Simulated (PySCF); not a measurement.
Species: C₅H₁₀GeSi.
Numbering: `[CH:1]#[C:2]/[CH:3]=[CH:4]\[GeH2:5][CH2:6][SiH3:7]` (hydrogens: H8 on C1; H9 on C3; H10 on C4; H11, H12 on Ge5; H13, H14 on C6; H15, H16, H17 on Si7)

Computed with PySCF at PBE0/pcSseg-1 and B3LYP/def2-SVPD, non-relativistic, on one gas-phase PBE0-D3(BJ)/def2-SVP geometry that isn't relaxed in the solvent. The solvent is an IEF-PCM continuum (van der Waals radii × 1.2). Only the electrostatic response of the medium enters. Spin–orbit coupling is left out although an atom past zinc is present.

Gas phase at PBE0/pcSseg-1: HOMO -7.27 eV, LUMO -1.41 eV, dipole 0.62 D.

What does the continuum do to the energy, the frontier levels and the dipole at PBE0/pcSseg-1 in acetone and dimethylsulfoxide?

```json
{"solvent": "acetone", "ε": "20.49", "E(solvent) − E(gas) (kcal/mol)": "-3.18", "polarisation term (kcal/mol)": "-3.53", "distortion of the solute (kcal/mol)": "0.35", "HOMO (eV)": "-7.25", "LUMO (eV)": "-1.36", "dipole (D)": "0.64"}
{"solvent": "dimethylsulfoxide", "ε": "46.83", "E(solvent) − E(gas) (kcal/mol)": "-3.34", "polarisation term (kcal/mol)": "-3.73", "distortion of the solute (kcal/mol)": "0.39", "HOMO (eV)": "-7.25", "LUMO (eV)": "-1.37", "dipole (D)": "0.64"}
```

The first energy column is the sum of the next two and covers electrostatics alone. From acetone to dimethylsulfoxide the lowering changes by a factor 1.05, Onsager's factor (ε − 1)/(2ε + 1) by 1.04 and ε itself by 2.3.

Which Hirshfeld charges (PBE0/pcSseg-1) respond most in acetone (means over atoms taken as equivalent)?

```json
{"atoms": "C2", "environment": "alkyne carbon", "gas (e)": "-0.037", "solvent (e)": "-0.051", "change": "-0.014"}
{"atoms": "H8", "environment": "alkyne hydrogen", "gas (e)": "+0.099", "solvent (e)": "+0.111", "change": "+0.012"}
{"atoms": "H10", "environment": "vinylic hydrogen", "gas (e)": "+0.048", "solvent (e)": "+0.055", "change": "+0.007"}
{"atoms": "H9", "environment": "vinylic hydrogen", "gas (e)": "+0.060", "solvent (e)": "+0.067", "change": "+0.007"}
{"atoms": "C3", "environment": "alkene CH carbon", "gas (e)": "-0.032", "solvent (e)": "-0.037", "change": "-0.005"}
{"atoms": "C1", "environment": "terminal alkyne carbon", "gas (e)": "-0.096", "solvent (e)": "-0.101", "change": "-0.005"}
{"atoms": "H13/H14", "environment": "methylene hydrogen", "gas (e)": "+0.039", "solvent (e)": "+0.043", "change": "+0.004"}
{"atoms": "H15/H16/H17", "environment": "Si–H hydrogen", "gas (e)": "-0.082", "solvent (e)": "-0.085", "change": "-0.003"}
{"atoms": "H11/H12", "environment": "Ge–H hydrogen", "gas (e)": "-0.073", "solvent (e)": "-0.075", "change": "-0.002"}
{"atoms": "C6", "environment": "sp3 carbon bound to silicon", "gas (e)": "-0.240", "solvent (e)": "-0.239", "change": "+0.001"}
{"atoms": "Ge5", "environment": "germanium bonded to 2 C and 2 H", "gas (e)": "+0.335", "solvent (e)": "+0.334", "change": "-0.001"}
{"atoms": "Si7", "environment": "SiH3 silicon", "gas (e)": "+0.296", "solvent (e)": "+0.297", "change": "+0.001"}
```

How do the nuclear quadrupole coupling constants eQVzz/h respond in acetone?

| nucleus | Q (barn) | gas (MHz) | solvent (MHz) | η gas | η solvent |
| --- | --- | --- | --- | --- | --- |
| 73Ge at Ge5 | -0.196 | -9.90 | -8.78 | 0.88 | 0.70 |

Gas phase at B3LYP/def2-SVPD: HOMO -7.05 eV, LUMO -1.64 eV, dipole 0.61 D.

What does the continuum do to the energy, the frontier levels and the dipole at B3LYP/def2-SVPD in acetone?

```csv
solvent,ε,E(solvent) − E(gas) (kcal/mol),polarisation term (kcal/mol),distortion of the solute (kcal/mol),HOMO (eV),LUMO (eV),dipole (D)
acetone,20.49,-2.85,-3.22,0.37,-6.99,-1.55,0.63
```

How does the static polarisability (B3LYP/def2-SVPD, frozen core, with the continuum's full static response) change?

```
 medium  isotropic (au)  principal values (au)  ⟨r²⟩ of the electrons (bohr²)
    gas           118.9    105.0, 113.7, 138.1                         1539.5
acetone           164.6    146.1, 152.5, 195.4                         1539.1
```

The isotropic value in acetone is 1.38 times the gas-phase one; no cavity-field correction is applied. ⟨r²⟩ is taken about the centre of nuclear charge.

Shape of the structure used: `[CH:1]#[C:2]/[CH:3]=[CH:4]\[GeH2:5][CH2:6][SiH3:7]`: C3–C4–Ge5–C6 63°, C4–Ge5–C6–Si7 55°.

Wall-clock times with 17 atoms in the input: PBE0/pcSseg-1 NMR shielding (3 runs), 32 to 53 s each; TDDFT B3LYP/def2-SVPD (2 runs), 46 s to 5.1 min each. They ran on one thread of Arm Neoverse V1. The times give a sense of scale, and aren't a controlled comparison. The hosts were shared with other jobs, which can slow a run.
